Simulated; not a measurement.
Reactions of CH₆BClGeO (`ClBC[O][GeH3]`).

Computed with an electronic-structure code on PBE0-D4/def2-TZVP structures; ΔE is electronic, products minus reactants. CCSD(T)/CBS is the MP2 limit (def2-TZVPP, def2-QZVPP) plus CCSD(T) − MP2 in def2-TZVPP, frozen cores. This one scheme is used for every species. DFT in def2-TZVPP. For Br, Ge outer-core shells are correlated without core-valence functions, which leaves a few kJ/mol of doubt a bond. Scalar relativity is left out up to krypton. One conformer a species, not always the lowest. Close contacts that the SMILES don't draw, and that count in the energies: Cl···Al 2.55 Å in `[CH3][Al]([CH3])[O]BCl`.

```
                                                                          reaction  B2PLYP (kJ/mol)  ωB97X-V (kJ/mol)  PBE-D4 (kJ/mol)
`ClBC[O][GeH3]` + `[CH3][Al]([CH3])[OH]` → `[CH3][Al]([CH3])[O]BCl` + `C[O][GeH3]`             -162              -163             -161
                        `ClBC[O][GeH3]` + `N[SiH3]` → `[SiH3]NCBCl` + `[OH][GeH3]`              -11               -12              -14
                                       `ClBC[O][GeH3]` + H₂ → `C[O][GeH3]` + `BCl`              -24               -18              -10
                           `ClBC[O][GeH3]` + `BNC=C` → `B[N]([GeH3])C=C` + `OCBCl`               22                20               15
                           `ClBC[O][GeH3]` + `OB(O)O` → `OB(O)[O][GeH3]` + `OCBCl`              -15               -15              -15
                                  `ClBC[O][GeH3]` + CH₃OH → `COBCl` + `C[O][GeH3]`             -153              -146             -143
                                              `ClBC[O][GeH3]` → `OCBCl` + `[GeH2]`              177               190              172
                                    `ClBC[O][GeH3]` + HBr → `[GeH3][Br]` + `OCBCl`              -66               -65              -72
                                     `ClBC[O][GeH3]` + H₂S → `SBCl` + `C[O][GeH3]`              -86               -80              -87
                             `ClBC[O][GeH3]` + `C=CF` → `C=C(F)BCl` + `C[O][GeH3]`              -29               -24              -28
```

Task: Give the CCSD(T)/CBS values in the same order. (Best estimate.)

Result: Computed: -164, -14, -17, 12, -15, -146, 183, -65, -82, -25 kJ/mol.

Largest T1 diagnostic: 0.013, for `BNC=C`.

Wall-clock times of runs on species here (2 to 13 atoms): PBE-D4/def2-TZVPP single point (23 runs), 0.1 to 9.5 s each on 2 to 4 threads, plus one NVIDIA H100 GPU for 2 of the runs; wB97X-V/def2-TZVPP single point (23 runs), 0.15 to 18 s each on 2 to 4 threads, plus one NVIDIA H100 GPU for 2 of the runs; CCSD(T)/def2-QZVPP single point (10 runs), 0.15 s to 5.5 min each on 2 to 4 threads, plus one NVIDIA H100 GPU for one of the runs; PBE0-D4/def2-TZVP vibrational analysis (18 runs), 0.15 s to 4.7 min each on 2 to 4 threads. They ran on various AMD EPYC, Arm Neoverse and Intel Xeon processors (where recorded). Some hosts and some GPUs were shared with other jobs. The program was a development build.
